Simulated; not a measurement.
Task: Th+, 89 electrons, occupied as [Rn] 5f1 6d1 7f1 (not the ground configuration). All-electron calculation, Dirac Kohn-Sham, PBEsol, spin-unpolarised, spherical densities, point nucleus; open shells fill j = l - 1/2 first. Program: a radial shooting solver on a logarithmic mesh with Libxc functionals.

Spin-orbit splittings of the eigenvalues, e(l+1/2) - e(l-1/2), with zeta = 2 splitting/(2l+1) and mean radii in bohr:

| shell | occ. | splitting (eV) | zeta (eV) | <r> j=l-1/2 | <r> j=l+1/2 |
|---|---|---|---|---|---|
| 2p | 6 | 3433 | 2289 | 0.04746 | 0.05742 |
| 3p | 6 | 786.3 | 524.2 | 0.1430 | 0.1610 |
| 3d | 10 | ? | ? | 0.1390 | 0.1444 |
| 4p | 6 | 202.7 | 135.2 | 0.3304 | 0.3665 |
| 4d | 10 | 37.48 | 14.99 | 0.3644 | 0.3754 |
| 4f | 14 | 9.553 | 2.730 | 0.3677 | 0.3732 |
| 5p | 6 | 46.46 | 30.97 | 0.7292 | 0.8090 |
| 5d | 10 | 6.788 | 2.715 | 0.9172 | 0.9462 |
| 5f | 1 | 0.5947 | 0.1699 | 1.646 | 1.695 |
| 6p | 6 | 7.529 | 5.020 | 1.742 | 1.967 |
| 6d | 1 | 0.5922 | 0.2369 | 2.832 | 2.938 |
| 7f | 1 | 0.01005 | 0.002873 | 15.06 | 15.07 |

Estimate the 3d splitting.

Result: 161.3 eV (zeta = 64.52 eV).

Run time: the calculation behind this took 0.21 s on one thread (processor not recorded).
